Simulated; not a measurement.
Reactions of `O[SiH2][SiH2][SnH3]`.

Program: an electronic-structure code. Geometries: PBE0-D4/def2-TZVP. ΔE: electronic, gas phase. CCSD(T)/CBS adds triple-zeta CCSD(T) − MP2 to the extrapolated MP2 energy (def2 sets, frozen cores). This one scheme is used for every species. Functionals use def2-TZVPP. Elements past krypton have def2 core potentials. For Sn outer-core shells are correlated without core-valence functions, which leaves a few kJ/mol of doubt a bond. Each species was taken in one conformer, which may not be the lowest.

```
                                                                    reaction  MP2/CBS(def2) (kcal/mol)  HF/CBS(def2) (kcal/mol)  PBE-D4 (kcal/mol)  CCSD(T)/CBS(def2) (kcal/mol)
             `O[SiH2][SiH2][SnH3]` + `CSS` → `CS[S][SnH3]` + `O[SiH2][SiH3]`                      -7.1                     -8.6               -4.2                          -6.1
               `O[SiH2][SiH2][SnH3]` + NH₃ → `[NH2][SnH3]` + `O[SiH2][SiH3]`                      12.5                      6.9               14.4                          12.2
                   `O[SiH2][SiH2][SnH3]` + PH₃ → `O[SiH2][SiH2]P` + `[SnH4]`                       4.2                      1.5                3.1                           4.1
`O[SiH2][SiH2][SnH3]` + `[CH3][AlH2]` → `[CH3][AlH][SiH2][SnH3]` + `O[SiH3]`                      -3.2                     -4.8               -2.6                          -3.5
  `O[SiH2][SiH2][SnH3]` + `[OH][AlH2]` → `O[SiH2][O][AlH2]` + `[SiH3][SnH3]`                     -32.4                    -41.1              -25.0                         -31.4
 `O[SiH2][SiH2][SnH3]` + `CN[SiH2]F` → `CN([SiH2]O)[SiH2]F` + `[SiH3][SnH3]`                     -18.5                    -20.1              -12.4                         -17.1
                   `O[SiH2][SiH2][SnH3]` + H₂S → `S[SiH2][SnH3]` + `O[SiH3]`                     -14.0                    -15.8               -9.1                         -11.9
                     `O[SiH2][SiH2][SnH3]` + H₂ → `[SiH3][SiH2][SnH3]` + H₂O                      15.1                     11.7               12.9                          13.5
             `O[SiH2][SiH2][SnH3]` + `OBO` → `OB[O][SnH3]` + `O[SiH2][SiH3]`                       2.2                     -3.4                5.3                           1.8
             `O[SiH2][SiH2][SnH3]` + `OCO` → `OC[O][SnH3]` + `O[SiH2][SiH3]`                       7.6                      2.5               10.3                           7.5
```

Largest T1 diagnostic: 0.014, for `OB[O][SnH3]`.

Wall-clock times of runs on species here (2 to 14 atoms): PBE-D4/def2-TZVPP single point (26 runs), 0.1 to 5.5 s each on 2 to 4 threads, plus one NVIDIA H100 GPU for one of the runs; PBE0-D4/def2-TZVPP single point (26 runs), 0.05 to 6.5 s each on 2 to 4 threads, plus one NVIDIA H100 GPU for one of the runs; CCSD(T)/def2-TZVPP single point (26 runs), 0.1 s to 4.1 min each on 2 to 4 threads, plus one NVIDIA H100 GPU for 3 of the runs; PBE0-D4/def2-TZVP vibrational analysis (20 runs), 0.15 s to 3.2 min each on 2 to 4 threads, plus one NVIDIA H100 GPU for one of the runs. They ran on various AMD EPYC, Arm Neoverse and Intel Xeon processors (where recorded). Some hosts and some GPUs were shared with other jobs. The program was a development build.
